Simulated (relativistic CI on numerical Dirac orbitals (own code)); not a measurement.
Line list: Electric-dipole lines, Ra⁶¹⁺

Computed by Dirac-Coulomb-Breit CI, orbitals from a KLI potential per configuration, a model potential for QED, unscaled Slater integrals (own radial code, finite nucleus).

CI space (outside the closed core [Ne]): 3s2 3p6 3d9, 3s2 3p5 3d10, 3s 3p6 3d10, 3s2 3p6 3d8 4s, 3s2 3p6 3d8 4p, 3s2 3p4 3d10 4s, 3s2 3p6 3d8 4d, 3s2 3p4 3d10 4p, 3s2 3p5 3d9 4s, 3s2 3p6 3d8 4f, 3s2 3p4 3d10 4d, 3s2 3p5 3d9 4p, 3s 3p5 3d10 4s, 3s2 3p6 3d7 4s2, 3s 3p5 3d10 4p, 3s2 3p5 3d9 4d, 3s2 3p6 3d7 4s 4p, 3s 3p6 3d9 4s, 3s 3p5 3d10 4d, 3s2 3p5 3d9 4f, 3s2 3p6 3d8 5s, 3s2 3p6 3d7 4p2, 3s2 3p6 3d7 4s 4d, 3p6 3d10 4s, 3s2 3p6 3d8 5p, 3s2 3p5 3d8 4s2, 3s 3p6 3d9 4p, 3s2 3p6 3d7 4p 4d, 3p6 3d10 4p, 3s2 3p6 3d8 5d, 3s2 3p6 3d8 5f, 3s2 3p5 3d8 4s 4p, 3s2 3p6 3d8 5g, 3s2 3p6 3d7 4d2, 3s 3p6 3d9 4d, 3p6 3d10 4d. Levels of other configurations are missing.

| λ vac (nm) | Lower | Upper | A (s⁻¹) | log gf | S velocity/length |
| --- | --- | --- | --- | --- | --- |
| 0.32835 | 3s2 3p6 3d9 2D_5/2 [1] | 3s2 3p5 3d9 4d 2F°_7/2 [304] | 1.20e+14 | 0.19 | 0.97 |
| 0.32847 | 3s2 3p6 3d9 2D_5/2 [1] | 3s2 3p5 3d9 4d 2D°_5/2 [303] | 1.33e+14 | 0.11 | 1.00 |
| 0.32900 | 3s2 3p6 3d9 2D_3/2 [2] | 3s2 3p5 3d9 4d 2D°_3/2 [339] | 1.74e+14 | 0.05 | 0.98 |
| 0.32918 | 3s2 3p6 3d9 2D_3/2 [2] | 3s2 3p5 3d9 4d 2F°_5/2 [336] | 1.86e+14 | 0.26 | 0.98 |
| 0.32962 | 3s2 3p6 3d9 2D_5/2 [1] | 3s2 3p5 3d9 4d 2P°_3/2 [298] | 1.32e+14 | -0.07 | 0.97 |
| 0.33037 | 3s2 3p6 3d9 2D_5/2 [1] | 3s2 3p5 3d9 4d 2F°_7/2 [293] | 9.04e+13 | 0.07 | 0.98 |
| 0.33136 | 3s2 3p6 3d9 2D_5/2 [1] | 3s2 3p5 3d9 4d 2P°_3/2 [289] | 1.51e+14 | 0.00 | 0.95 |
| 0.33151 | 3s2 3p6 3d9 2D_5/2 [1] | 3s2 3p5 3d9 4d 2D°_5/2 [288] | 1.35e+14 | 0.12 | 0.96 |
| 0.35215 | 3s2 3p6 3d9 2D_3/2 [2] | 3s2 3p6 3d8 4f 2F°_5/2 [262] | 5.27e+14 | 0.77 | 0.96 |
| 0.35289 | 3s2 3p6 3d9 2D_5/2 [1] | 3s2 3p6 3d8 4f 2D°_5/2 [236] | 7.54e+14 | 0.93 | 0.95 |
| 0.35295 | 3s2 3p6 3d9 2D_5/2 [1] | 3s2 3p6 3d8 4f 4D°_7/2 [235] | 3.13e+14 | 0.67 | 0.96 |
| 0.35298 | 3s2 3p6 3d9 2D_5/2 [1] | 3s2 3p6 3d8 4f 2F°_7/2 [234] | 5.49e+14 | 0.91 | 0.96 |
| 0.35349 | 3s2 3p6 3d9 2D_5/2 [1] | 3s2 3p6 3d8 4f 2P°_3/2 [224] | 7.05e+14 | 0.72 | 0.95 |
| 0.35376 | 3s2 3p6 3d9 2D_3/2 [2] | 3s2 3p6 3d8 4f 2D°_3/2 [257] | 6.65e+14 | 0.70 | 0.95 |
| 0.35396 | 3s2 3p6 3d9 2D_3/2 [2] | 3s2 3p6 3d8 4f 2F°_5/2 [256] | 3.60e+14 | 0.61 | 0.96 |
| 0.35562 | 3s2 3p6 3d9 2D_3/2 [2] | 3s2 3p6 3d8 4f 2P°_1/2 [250] | 2.73e+14 | 0.02 | 0.95 |
| 0.36672 | 3s2 3p6 3d9 2D_3/2 [2] | 3s2 3p6 3d8 4f 2P°_1/2 [243] | 7.44e+14 | 0.48 | 0.94 |
| 0.36680 | 3s2 3p6 3d9 2D_5/2 [1] | 3s2 3p6 3d8 4f 2F°_7/2 [173] | 1.55e+14 | 0.40 | 0.96 |
| 0.36693 | 3s2 3p6 3d9 2D_3/2 [2] | 3s2 3p6 3d8 4f 2D°_3/2 [242] | 5.68e+14 | 0.66 | 0.94 |
| 0.36736 | 3s2 3p6 3d9 2D_3/2 [2] | 3s2 3p6 3d8 4f 2F°_5/2 [239] | 4.82e+14 | 0.77 | 0.96 |
| 0.36801 | 3s2 3p5 3d10 2P°_3/2 [3] | 3s2 3p5 3d9 4f 2D_5/2 [391] | 3.97e+14 | 0.69 | 0.94 |
| 0.36804 | 3s2 3p6 3d9 2D_5/2 [1] | 3s2 3p6 3d8 4f 2F°_7/2 [170] | 3.30e+14 | 0.73 | 0.96 |
| 0.36806 | 3s2 3p6 3d9 2D_5/2 [1] | 3s2 3p6 3d8 4f 2D°_5/2 [169] | 3.83e+14 | 0.67 | 0.95 |
| 0.36854 | 3s2 3p5 3d10 2P°_3/2 [3] | 3s2 3p5 3d9 4f 2D_3/2 [390] | 4.12e+14 | 0.53 | 0.96 |
| 0.36977 | 3s2 3p5 3d10 2P°_3/2 [3] | 3s2 3p5 3d9 4f 2P_1/2 [381] | 3.78e+14 | 0.19 | 0.95 |
| 0.36982 | 3s2 3p6 3d9 2D_5/2 [1] | 3s2 3p6 3d8 4f 2P°_3/2 [166] | 2.33e+14 | 0.28 | 0.95 |
| 0.39940 | 3s2 3p6 3d9 2D_5/2 [1] | 3s2 3p5 3d9 4s 2F°_7/2 [71] | 5.02e+13 | -0.02 | 0.98 |
| 1.9055 | 3s2 3p6 3d8 4s 2F_7/2 [7] | 3s2 3p5 3d9 4s 2D°_5/2 [83] | 4.85e+12 | 0.20 | 0.89 |
| 1.9071 | 3s2 3p6 3d8 4p 4D°_7/2 [11] | 3s2 3p5 3d9 4p 4P_5/2 [114] | 4.88e+12 | 0.20 | 0.91 |
| 1.9077 | 3s2 3p6 3d8 4s 4F_9/2 [6] | 3s2 3p5 3d9 4s 4D°_7/2 [81] | 4.49e+12 | 0.29 | 0.89 |
| 1.9085 | 3s2 3p6 3d8 4p 2G°_9/2 [12] | 3s2 3p5 3d9 4p 2F_7/2 [115] | 4.38e+12 | 0.28 | 0.90 |
| 2.7248 | 3s2 3p6 3d8 4p 2F°_5/2 [14] | 3s2 3p6 3d8 4d 2G_7/2 [68] | 2.61e+12 | 0.37 | 1.04 |
| 2.7271 | 3s2 3p6 3d8 4p 2G°_9/2 [12] | 3s2 3p6 3d8 4d 4G_9/2 [65] | 1.60e+12 | 0.25 | 0.99 |
| 2.7397 | 3s2 3p6 3d8 4p 4D°_7/2 [11] | 3s2 3p6 3d8 4d 4D_7/2 [63] | 1.81e+12 | 0.21 | 0.99 |
| 2.7417 | 3s2 3p6 3d8 4p 4G°_7/2 [24] | 3s2 3p6 3d8 4d 4H_9/2 [96] | 2.57e+12 | 0.46 | 1.07 |
| 2.7454 | 3s2 3p6 3d8 4p 2G°_9/2 [12] | 3s2 3p6 3d8 4d 2H_11/2 [64] | 2.75e+12 | 0.57 | 1.07 |
| 2.7566 | 3s2 3p6 3d8 4p 2H°_9/2 [29] | 3s2 3p6 3d8 4d 2I_11/2 [106] | 2.72e+12 | 0.57 | 1.09 |
| 3.1080 | 3s2 3p6 3d8 4s 4F_9/2 [6] | 3s2 3p6 3d8 4p 4F°_9/2 [36] | 1.17e+12 | 0.23 | 0.98 |
| 3.1105 | 3s2 3p6 3d8 4s 2D_5/2 [8] | 3s2 3p6 3d8 4p 2F°_7/2 [40] | 1.74e+12 | 0.31 | 1.03 |
| 3.1351 | 3s2 3p6 3d8 4s 2F_7/2 [7] | 3s2 3p6 3d8 4p 2D°_5/2 [38] | 1.78e+12 | 0.20 | 0.94 |
| 3.1353 | 3s2 3p6 3d8 4s 4P_5/2 [17] | 3s2 3p6 3d8 4p 4D°_7/2 [52] | 1.75e+12 | 0.32 | 1.04 |
| 3.1356 | 3s2 3p6 3d8 4s 2F_7/2 [7] | 3s2 3p6 3d8 4p 2F°_7/2 [37] | 1.26e+12 | 0.17 | 0.99 |
| 3.1385 | 3s2 3p6 3d8 4s 4F_7/2 [15] | 3s2 3p6 3d8 4p 4G°_9/2 [47] | 1.96e+12 | 0.46 | 1.06 |
| 3.1398 | 3s2 3p6 3d8 4s 4F_9/2 [6] | 3s2 3p6 3d8 4p 4G°_11/2 [35] | 1.98e+12 | 0.54 | 1.06 |
| 3.1551 | 3s2 3p6 3d8 4s 2G_9/2 [20] | 3s2 3p6 3d8 4p 2H°_11/2 [55] | 1.96e+12 | 0.54 | 1.08 |

Terms are leading LS components. Brackets give the number of a level in order of energy, since labels repeat. The list gives strong lines, with weight on those to low levels, among the lowest 400 of 3960 levels, so that lines to higher ones, which can be the strongest, are missing. Levels whose partners in the same complex of configurations lie outside the list can be far off, and so can their lines. Rates are taken at the computed energies, electric ones in the length gauge. A velocity-to-length ratio far from 1 marks an uncertain rate.

At this charge energies of transitions that change n are usually good to better than 1 %, and those within a shell (Δn = 0) to a few per cent.

LS names give the leading component of a level, which can be under half, so a name can repeat, a term be missing and a line seem to break the LS rules.

The calculation behind this needed 2.7 s of wall time on one thread (processor not recorded).
